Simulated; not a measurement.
`B/C=C(/C)F` + `[SiH3][GaH][SH]` → `B[S][GaH][SiH3]` + `C=C(C)F` at 500 K and 1 bar (ligand exchange at a B–C bond).

Gas-phase electronic energies from the program, PBE0-D4/def2-TZVP geometries. CCSD(T)/CBS is the MP2 limit (def2-TZVPP, def2-QZVPP) plus CCSD(T) − MP2 in def2-TZVPP, frozen cores. For Ga outer-core shells are correlated without core-valence functions, which leaves a few kJ/mol of doubt a bond. Scalar relativity is left out up to krypton. One conformer a species, not always the lowest.

```
          species  CCSD(T)/CBS energy (Eh)  H − E (kJ/mol)  S (J/(mol·K))
     `B/C=C(/C)F`               -242.31971           261.8          374.5
`[SiH3][GaH][SH]`              -2613.82650           150.4          408.0
`B[S][GaH][SiH3]`              -2639.22992           194.5          447.0
        `C=C(C)F`               -216.93493           222.3          328.8
```

H − E and S are ideal-gas, rigid-rotor, harmonic terms from PBE0-D4/def2-TZVP, for one conformer and one mirror image of each species. 1 Eh = 2625.50 kJ/mol, R = 8.31446 J/(mol·K).

Q: By hand: ΔE, ΔH, ΔS and ΔG.

A: ΔE = (-2639.22992) + (-216.93493) − (-242.31971) − (-2613.82650) = -0.01864 Eh = -48.9 kJ/mol. Δ(H − E) = 194.5 + 222.3 − 261.8 − 150.4 = 4.6, so ΔH = -44.3 kJ/mol. ΔS = 447.0 + 328.8 − 374.5 − 408.0 = -6.7 J/(mol·K). ΔG = -44.3 − 500 × (-6.7)/1000 = -40.9 kJ/mol.

Q: By hand: the equilibrium constant, and the temperature at which ΔG would vanish if ΔH and ΔS stayed fixed.

A: log₁₀ K = −ΔG/(RT ln 10) = 4.3. ΔG = 0 at ΔH/ΔS = 6612 K, far beyond where these terms or the molecules hold.

The number of gas molecules stays the same, so ΔS is small and ΔH decides. A doubt of 5 kJ/mol in ΔE shifts log₁₀ K by 0.5 here. Other conformers and mirror images would add mixing entropy, several J/(mol·K) or more a flexible species. Modes under 60 cm⁻¹, often nearly free rotors, make the harmonic entropy too high. These are equilibria of isolated gas molecules and say nothing of rates. Largest T1 diagnostic: 0.014 (customary marks: 0.02 for closed shells, 0.045 for open ones).

Wall times of runs on species here (8 to 11 atoms): PBE0-D4/def2-TZVPP single point (4 runs), 1.4 to 6 s each on 2 to 4 threads; MP2/def2-QZVPP single point (4 runs), 9.5 to 29 s each on 2 to 4 threads, plus one NVIDIA H100 GPU for one of the runs; CCSD(T)/def2-TZVPP single point (4 runs), 13 s to 2.9 min each on 2 to 4 threads, plus one NVIDIA H100 GPU for one of the runs; PBE0-D4/def2-TZVP vibrational analysis (4 runs), 53 s to 3.1 min each on 2 to 4 threads, plus one NVIDIA H100 GPU for one of the runs. They ran on various AMD EPYC, Arm Neoverse and Intel Xeon processors. The hosts and some GPUs were shared, so the times are rough. The program was a development build.
